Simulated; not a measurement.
Input (RPA@PBE/def2-QZVPP):
A basis named .json is the Basis Set Exchange file of that set.

Input:
```yaml
crystal:
  periodic: [false, false, false]
  atoms:
    - {symbol: Cu, position_ang: [-0.00000000, -0.00000000, -0.80506115]}
    - {symbol: Cl, position_ang: [0.00000000, 0.00000000, 1.37333961]}
basis:
  gaussian:
    orbitals: def2-QZVPP.json
hamiltonian:
  xc: pbe
magnetization: {spin_polarized: true, initial_magnetization: 2}
correlation: {method: rpa, electrons: outside_noble_gas}
```

Output:

```
Functional definition: PBE
integrals: 0.26 GiB planned
1109 factors; integrals over basis functions are off by at most 1.3e-3 eV
mean field: 0.68 GiB planned
mean field evaluation 1: about -57151.4375 eV, gradient 1.4e1 eV
mean field evaluation 2: about -57151.4373 eV, gradient 1.4e1 eV
mean field evaluation 4: about -57149.4207 eV, gradient 2.3e1 eV
mean field evaluation 8: about -57152.4278 eV, gradient 2.2e-2 eV
mean field evaluation 16: about -57152.5360 eV, gradient 1.9e-1 eV
mean field evaluation 32: about -57152.4278 eV, gradient 2.5e-5 eV
mean field evaluation 64: about -57151.2594 eV, gradient 2.2e-4 eV
mean field evaluation 96: about -57152.4278 eV, gradient 3.3e-4 eV
mean field evaluation 128: about -57152.4396 eV, gradient 2.1e0 eV
mean field evaluation 160: about -57152.5375 eV, gradient 2.4e-2 eV
mean field -57152.53751764 eV, -2100.3170143918 hartree, gradient 7.4e-6 eV, S^2 2.002536; 9 other end points of the search recorded, 0 dependent functions left out
14 core orbitals not correlated
reference -57100.20069423 eV, -2098.3936716069 hartree; 10, 8 occupied and 146, 148 virtual orbitals, 1109 factors
Total energy: -57128.12607700 eV, -2099.4199104952 hartree
```

The spin state was set to a triplet, which is an excited state of CuCl; the ground state is a closed-shell singlet, not computed in this run.
